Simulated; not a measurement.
The numbers below are computed, except where a source is named.
Charge is removed step by step from the 4d5/2 level of Ra22+, starting from [Kr] 4d(3/2: 4, 5/2: 6) 4f14 5s2 5p4. Code: a radial shooting solver on a logarithmic mesh with Libxc functionals. Model: Dirac Kohn-Sham, PBE, spin-unpolarised, spherical densities, finite nucleus; open shells fill j = l - 1/2 first; Fermi nuclear charge, rms radius 5.7211 fm.

removed (e),E - E(0) (eV),eigenvalue (eV),E minus straight line (eV)
0,0.000,-1074.4,0.000
0.125,134.71,-1080.9,-2.866
0.25,270.24,-1087.5,-4.917
0.375,406.58,-1094.0,-6.150
0.5,543.74,-1100.6,-6.564
0.625,681.73,-1107.2,-6.157
0.75,820.53,-1113.7,-4.929
0.875,960.16,-1120.3,-2.877
1,1100.6,-1126.9,0.000

Removing the whole electron costs 1100.6 eV by Delta-SCF, against 1074.4 eV from minus the eigenvalue at the starting occupation. Slater's transition state (half an electron removed) gives 1100.6 eV. Integrating minus the eigenvalue over the occupation (Janak's theorem) gives 1100.6 eV. The mean slope of the eigenvalue, de/dn, is 52.5 eV per electron.

Timing: 9 timed runs behind this took 0.2 to 0.24 s of wall time each (median 0.22 s), on one thread (processor not recorded).
